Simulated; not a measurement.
Reaction (ligand exchange at the Si–C bond): `BC(F)C[SiH3]` + `NB[SeH]` → `NB[Se][SiH3]` + `BC(C)F`

Program: an electronic-structure code. Geometries: PBE0-D4/def2-TZVP. ΔE: electronic, gas phase. CCSD(T)/CBS adds triple-zeta CCSD(T) − MP2 to the extrapolated MP2 energy (def2 sets, frozen cores). Functionals use def2-TZVPP. B3LYP here is the variant with VWN-RPA as its local correlation; programs differ in this. For Se outer-core shells are correlated without core-valence functions, which leaves a few kJ/mol of doubt a bond. Scalar relativity is left out up to krypton. One conformer a species, not always the lowest.

| level | ΔE (kJ/mol) |
| --- | --- |
| B3LYP-D4 | -66.9 |
| CCSD/def2-TZVPP | -63.9 |
| HF/def2-QZVPP | -75.6 |
| HF/CBS(def2) | -75.6 |

Problem. What does CCSD(T)/CBS give? (An estimate is asked.)

Solution. The program gave: -67.1 kJ/mol. The listed levels differ from it by 0.2, 3.2, -8.5, -8.5 kJ/mol.

Largest T1 diagnostic among the species: 0.012.

In def2-TZVPP, CCSD(T) changes the Hartree–Fock value by +13.1 kJ/mol (the triples alone add +1.2 kJ/mol) and MP2 changes it by +10.3 kJ/mol.

CCSD(T)/CBS has its own doubt, a few kJ/mol and more with outer-core shells, so smaller differences from it don't rank the levels.

Wall-clock times of runs on species here (7 to 13 atoms): PBE0-D4/def2-TZVPP single point (4 runs), 2.1 to 6.5 s each; CCSD(T)/def2-TZVPP single point (4 runs), 42 s to 6.1 min each. They ran on 2 to 4 threads of Arm Neoverse V1 or Arm Neoverse V2 (where recorded). Some hosts were shared, and the program was a development build.
